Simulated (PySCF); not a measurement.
Here is a job for PySCF.
```python
from pyscf import gto, scf, dft

mol = gto.Mole()
mol.atom = '''
    O     1.32699929   -0.22442071    1.61903319
    Si    0.54885970   -0.03827063    0.16213974
    Cl    1.30311751   -1.59784792   -0.92867318
    Cl    1.24872486    1.91782372   -0.45589826
    Ge   -1.63874842    0.06341271    0.21201948
    H     1.13540550    0.40416816    2.26271874
    H    -2.34374302    1.02300246    1.21869783
    H    -2.50834440    0.29760709   -1.15736017
    H    -2.20940467   -1.39048209    0.73573552
'''
mol.basis = 'sto-3g'
mol.verbose = 4
mol.build()

mf = dft.RKS(mol)
mf.xc = 'tpss'
mf.kernel()
g = mf.nuc_grad_method()
grad = g.kernel()
```

Predict the Mulliken (on the basis functions themselves) charges in atom order from TPSS/STO-3G, gradient (PySCF).

O1 -0.39, Si2 0.78, Cl3 -0.29, Cl4 -0.35, Ge5 0.19, H6 0.23, H7 -0.06, H8 -0.05, H9 -0.06

Predict the HOMO-LUMO gap from TPSS/STO-3G, gradient.

5.34 eV

Predict the nuclear repulsion energy from TPSS/STO-3G, gradient.

632.7346 Eh

Estimate the dipole moment that TPSS/STO-3G, gradient returns for this input.

3.67 D

Predict the total energy from TPSS/STO-3G, gradient.

-3326.2871 Eh

Estimate the HOMO energy that TPSS/STO-3G, gradient returns for this input.

-3.91 eV
